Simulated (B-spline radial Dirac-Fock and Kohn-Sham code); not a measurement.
## Electron momentum distribution of Hs⁷¹⁺: Compton profiles

System: Hs⁷¹⁺, configuration [Kr] 4d1 (predicted ground configuration).

The computed values come from a radial atomic solver: the impulse approximation on configuration-average Dirac-Fock orbitals. pz is in atomic units of momentum; subshell profiles are per electron, for a selection of subshells; open shells are spread over both j values by their weights.

| pz | J total | J 3p1/2 | J 3d3/2 | J 3d5/2 | J 4d5/2 |
| --- | --- | --- | --- | --- | --- |
| 0 | 1.081 | 0.0257 | 0.0192 | 0.0201 | 0.0396 |
| 0.6 | 1.079 | 0.0257 | 0.0192 | 0.0201 | 0.0396 |
| 0.8 | 1.077 | 0.0257 | 0.0192 | 0.0201 | 0.0396 |
| 1 | 1.075 | 0.0257 | 0.0192 | 0.0201 | 0.0396 |
| 1.2 | 1.072 | 0.0257 | 0.0192 | 0.0201 | 0.0396 |
| 1.4 | 1.069 | 0.0257 | 0.0192 | 0.0201 | 0.0396 |
| 1.6 | 1.065 | 0.0257 | 0.0192 | 0.0201 | 0.0396 |
| 1.8 | 1.061 | 0.0257 | 0.0192 | 0.0201 | 0.0396 |
| 2 | 1.056 | 0.0257 | 0.0192 | 0.0201 | 0.0396 |
| 2.5 | 1.042 | 0.0257 | 0.0192 | 0.0201 | 0.0396 |
| 3 | 1.024 | 0.0256 | 0.0192 | 0.0201 | 0.0395 |
| 4 | 0.9786 | 0.0255 | 0.0192 | 0.0201 | 0.0393 |
| 5 | 0.9220 | 0.0254 | 0.0192 | 0.0201 | 0.0387 |
| 7 | 0.7898 | 0.0246 | 0.0192 | 0.0200 | 0.0352 |
| 10 | 0.6090 | 0.0223 | 0.0188 | 0.0196 | 0.0240 |
| 15 | 0.4310 | 0.0156 | 0.0168 | 0.0172 | 0.00665 |
| 20 | 0.3068 | 0.00853 | 0.0130 | 0.0129 | 0.00277 |
| 30 | 0.1456 | 0.00178 | 0.00557 | 0.00507 | 0.00212 |
| 40 | 0.07750 | 0.000916 | 0.00194 | 0.00162 | 0.000835 |
| 60 | 0.02818 | 0.000745 | 0.000237 | 0.000168 | 9.11e-05 |
| 100 | 0.007420 | 0.000192 | 8.30e-06 | 4.28e-06 | 2.25e-06 |

J(0) = 1.081. The 4p3/2 subshell gives the largest part, 20 %.

Mean momentum ⟨p⟩ by subshell (a.u.): 1s1/2 159, 2s1/2 56.2, 2p1/2 71.8, 2p3/2 50.2, 3s1/2 27.1, 3p1/2 32.1, 3p3/2 25.9, 3d3/2 30.8, 3d5/2 29.2, 4s1/2 16.3, 4p1/2 18.3, 4p3/2 16.0, 4d3/2 18.1, 4d5/2 17.5.
